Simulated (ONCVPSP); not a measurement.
**How hard is this Se ONCV potential?**

```json
{"Element": "selenium", "Generator": "ONCVPSP 4.0.1", "Type": "optimised norm-conserving Vanderbilt (ONCV)", "Functional": "PBE", "Relativity": "scalar-relativistic", "Frozen core": "[Ar] 3d10", "Valence charge": "6", "Reference configuration": "4s1.75 4p4.25", "Partial waves": "4s: rc 1.55 bohr, ncon 4, nbas 8, qcut 4.4 1/bohr, local; 4p: rc 1.65 bohr, ncon 4, nbas 9, qcut 4 1/bohr, 2 projectors, debl 2.6 Ha; d scattering state at 0.14 Ha: rc 1.85 bohr, ncon 4, nbas 8, qcut 6.1 1/bohr, 3 projectors, debl 1 Ha", "Local potential": "the s channel", "Core correction": "none"}
```

For each optimised wave give the share of its norm inside rc, the residual kinetic energy above qcut (Ha) and the cutoffs (Ha) for errors of 10, 1, 0.1 and 0.01 mHa per electron.

| wave | norm inside rc | residual KE | 10 mHa | 1 mHa | 0.1 mHa | 0.01 mHa |
| --- | --- | --- | --- | --- | --- | --- |
| 4s | 0.398 | 2.5e-03 | 7.6 | 16.2 | 61.5 | 74.0 |
| 4p | 0.263 | 1.9e-03 | 2.9 | 9.9 | 78.9 | 99.9 |
| p projector 2 | 0.108 | 8.4e-03 | 7.3 | 19.3 | 86.4 | 130.7 |
| d projector 1 | 0.038 | 2.7e-05 | 2.6 | 9.2 | 15.7 | 40.8 |
| d projector 2 | 0.189 | 1.0e-02 | 18.8 | 75.4 | 91.5 | 117.0 |
| d projector 3 | 0.146 | 1.5e-02 | 21.0 | 104.8 | 119.4 | 168.8 |

The occupied waves need 16 Ha and 79 Ha for 1 and 0.1 mHa. The cutoffs count occupied waves only; projector 3 of the d channel, the hardest unoccupied one, needs 105 Ha at the loose tolerance. Note: ghosts flagged at negative energy: d at -49.9 eV; GHOST(+) flags only above 600 eV. A true bound ghost makes a file unfit for plane-wave use.

The ONCVPSP run behind this took 3.2 s of wall time on one thread (processor not recorded).
